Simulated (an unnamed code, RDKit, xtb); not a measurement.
System: sum formula SiHCl₃, charge 0, multiplicity 1. SMILES: Cl[SiH](Cl)Cl

Atoms: Si1, Cl2, Cl3, Cl4, H5. Bonds: Si1-Cl2, Si1-Cl3, Si1-Cl4, Si1-H5.

Optimised bond lengths (Å) and angles (degrees) at several levels: MMFF94 with RDKit; UFF with RDKit; GFN1-xTB with xtb; SVWN5/def2-TZVP with the unnamed code; PBE/def2-TZVP with the unnamed code; PBE0/def2-TZVP with the unnamed code; wB97X-V/def2-TZVP with the unnamed code.

| coordinate | MMFF94 | UFF | GFN1-xTB | SVWN5/def2-TZVP | PBE/def2-TZVP | PBE0/def2-TZVP | wB97X-V/def2-TZVP |
|---|---|---|---|---|---|---|---|
| Si1-Cl2 | 2.038 | 2.094 | 2.019 | 2.024 | 2.047 | 2.030 | 2.029 |
| Si1-H5 | 1.485 | 1.471 | 1.443 | 1.480 | 1.479 | 1.469 | 1.466 |
| Cl2-Si1-Cl3 | 107.2 | 109.5 | 110.6 | 109.4 | 109.6 | 109.5 | 109.4 |
| Cl2-Si1-H5 | 111.7 | 109.5 | 108.3 | 109.6 | 109.3 | 109.4 | 109.5 |
